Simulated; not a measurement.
Relaxation of a periodic cell of 21 atoms, ZnH$_{12}$Cl$_{2}$O$_{6}$ (packed as 6 H2O + 1 Zn + 2 Cl, density as packed 1.65 g/cm³ with natural masses), to a largest force component of 0.3 eV/Å in at most 15 steps.

Level of theory: DFT PBE-D3(BJ), scalar-relativistic, plane waves, PAW. Settings: accuracy low, cutoff 420 eV, k mesh 1x1x1, fermi-dirac smearing 0.05 eV, no spin polarisation.

```xyz
21
Lattice="6.2658 0.0000 0.0000 0.0000 6.2658 0.0000 0.0000 0.0000 6.2658" Properties=species:S:1:pos:R:3
O 1.865 3.331 1.995
H 1.570 4.234 1.807
H 2.283 3.044 1.169
O 4.943 4.240 1.690
H 4.967 3.283 1.834
H 3.998 4.449 1.662
O 0.327 4.102 4.092
H 0.763 3.241 4.006
H -0.431 4.042 3.492
O 4.109 1.910 0.233
H 5.067 1.778 0.286
H 3.756 1.347 0.937
O 1.739 -0.001 4.477
H 2.126 0.667 5.062
H 2.360 -0.052 3.736
O 4.394 6.128 4.738
H 4.723 7.002 4.479
H 4.405 5.621 3.913
Zn 0.868 0.611 1.291
Cl 3.763 3.088 3.985
Cl 0.603 3.176 6.197
```

Where does it end, and by what steps?

The run ended unconverged. Limits of this set-up: coarse k mesh, low accuracy level. After 14 steps the energy has fallen by 4.276 eV; H18 moved furthest, 1.56 Å. Joined: O7–Cl21 (2.32 → 1.93 Å).

```tsv
step	energy less start (eV)	largest force component (eV/Å)	accepted
0	0.0000	1.064	yes
1	-0.8141	1.128	yes
2	-1.2961	1.958	yes
3	-1.8345	1.327	yes
4	-2.2810	1.125	yes
5	-2.7673	1.200	yes
6	-3.2131	1.331	yes
7	-3.4183	1.032	yes
8	-3.5586	0.769	yes
9	-3.6800	0.869	yes
10	-3.8035	0.995	yes
11	-3.9217	0.737	yes
12	-4.0230	0.752	yes
13	-4.1373	0.730	yes
14	-4.2756	0.725	yes
```

```xyz
21
Lattice="6.2658 0.0000 0.0000 0.0000 6.2658 0.0000 0.0000 0.0000 6.2658" Properties=species:S:1:pos:R:3
O 1.351 3.138 1.620
H 1.456 4.137 1.725
H 2.302 2.731 1.491
O 5.109 4.657 1.764
H 4.786 3.732 1.610
H 4.256 5.139 1.867
O 0.602 3.489 4.013
H 1.018 2.696 3.579
H -0.426 3.325 3.941
O 3.666 2.167 0.899
H 3.756 2.409 -0.057
H 3.933 1.229 0.892
O 1.572 0.634 4.068
H 2.489 1.003 4.048
H 1.490 0.084 3.231
O 5.053 6.310 5.705
H 4.926 6.894 4.908
H 4.724 5.434 5.428
Zn 1.120 0.037 0.273
Cl 4.075 2.733 4.172
Cl 0.942 3.264 5.903
```

Run time: 25 s on 1 thread of Arm Neoverse V2, on a shared host, peak memory 0.37 GiB.
